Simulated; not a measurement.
**From Ti to Hf: the HOMO–LUMO gap**

Gas-phase molecules, one atom swapped for its congeners: C8H14O3Ti `C[O][Ti]1234([O]C)([O]C)[CH]5[CH]1[CH]2[CH]3[CH]54`; C8H14O3Zr `C[O][Zr]1234([O]C)([O]C)[CH]5[CH]1[CH]2[CH]3[CH]54`; C8H14HfO3 `C[O][Hf]1234([O]C)([O]C)[CH]5[CH]1[CH]2[CH]3[CH]54`. All are singlets with charge 0.

Shapes, held fixed at every level: PBE0-D4/def2-TZVP. Flexible molecules stand in one conformer, not always the lowest. Programs: an electronic-structure code. Values in eV.

```
               level  C8H14O3Ti  C8H14HfO3
    SPW92/def2-TZVPP       3.80       5.12
   PBE-D4/def2-TZVPP       3.87       5.20
r2SCAN-D4/def2-TZVPP       4.19       5.65
 B3LYP-D4/def2-TZVPP       5.55       6.88
  wB97X-V/def2-TZVPP      10.46      11.17
  wB97M-V/def2-TZVPP      10.27      10.54
```

(1) Estimate the column for C8H14O3Zr from its neighbours.

Results:

(1) The mean of the neighbours at wB97M-V/def2-TZVPP is 10.40 eV, against 10.36 from the run: the member lies nearer Ti. All rows: SPW92/def2-TZVPP 5.03; PBE-D4/def2-TZVPP 5.09; r2SCAN-D4/def2-TZVPP 5.53; B3LYP-D4/def2-TZVPP 6.74; wB97X-V/def2-TZVPP 11.01; wB97M-V/def2-TZVPP 10.36 eV. At wB97M-V/def2-TZVPP the HOMO–LUMO gap rises at every step, from 10.27 to 10.54 eV. Every level shows the same order. For atoms past krypton def2 sets carry core potentials with scalar relativity. Orbital gaps aren't excitation energies, and the LUMO depends on the basis.

Run times: 18 timed runs behind this (inputs of 26 atoms) took 3.7 to 7.5 s of wall time each (median 5.8 s), on one NVIDIA H100 GPU, with 11 threads of AMD EPYC 7R13. Among them: PBE-D4/def2-TZVPP single point (3 runs), 4.2 to 5.5 s each; wB97X-V/def2-TZVPP single point (3 runs), 6 to 7 s each. The times give a sense of scale, and aren't a controlled comparison. The hosts were shared with other jobs. The program was a development build.
